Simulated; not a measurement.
Starting geometry of a relaxation: C2H8AlN (intended: SMILES C[N](C)[AlH2]), positions of C1 and Al4 exchanged.

```xyz
12

C      1.6773    -0.3770     0.6461
N     -0.2323    -0.0652     0.5920
C     -0.8792    -1.0465    -0.2863
Al    -0.5083     1.2953     0.1173
H     -1.6032     1.4858     0.1196
H     -0.0459     2.0390     0.8016
H     -0.1163     1.4537    -0.9126
H     -1.9794    -0.8891    -0.2898
H     -0.6975    -2.0754     0.0925
H     -0.5001    -0.9695    -1.3302
H      2.2364    -1.7265     0.0007
H      2.6485     0.8753     0.4492
```
Charge 0, spin multiplicity 1.

Task: Where does a relaxation with PBE0/def2-TZVP, restricted take it?

Result: After 18 energy evaluations the energy has fallen by 535.9 kcal/mol and it rearranges. Against the start: Newly counted as bonds: C1–N2 (1.94 → 1.26 Å), C1–H11 (1.60 → 1.09 Å), C1–H12 (1.60 → 1.09 Å). The end point (Cs): minimum.

Final geometry:
```xyz
12

C      1.3189    -0.4828     0.6689
N      0.2273    -0.1986     0.1012
C     -0.5893    -1.2453    -0.4787
Al    -0.4543     1.7113    -0.0401
H     -1.8533     1.5641     0.7321
H      0.7448     2.4649     0.7169
H     -0.5418     1.8562    -1.6360
H     -1.5731    -1.2196    -0.0067
H     -0.1384    -2.2325    -0.3524
H     -0.7279    -1.0297    -1.5397
H      1.6768    -1.5113     0.7398
H      1.9102     0.3232     1.0948
```

Another start of this set ends 20.0 kcal/mol lower at this level (the intended structure, SMILES C[N](C)[AlH2]; C2v). Bonds are judged by distance (1.2 times the sum of covalent radii, 1.32 for bridging hydrogen, 1.5 where pieces are held stiffly; atoms across a flat four-ring of two O, N, S or halogen bridges, and doubly bridged s-block atoms, are not joined).

The first relaxation and Hessian took very roughly 4 core-minutes.
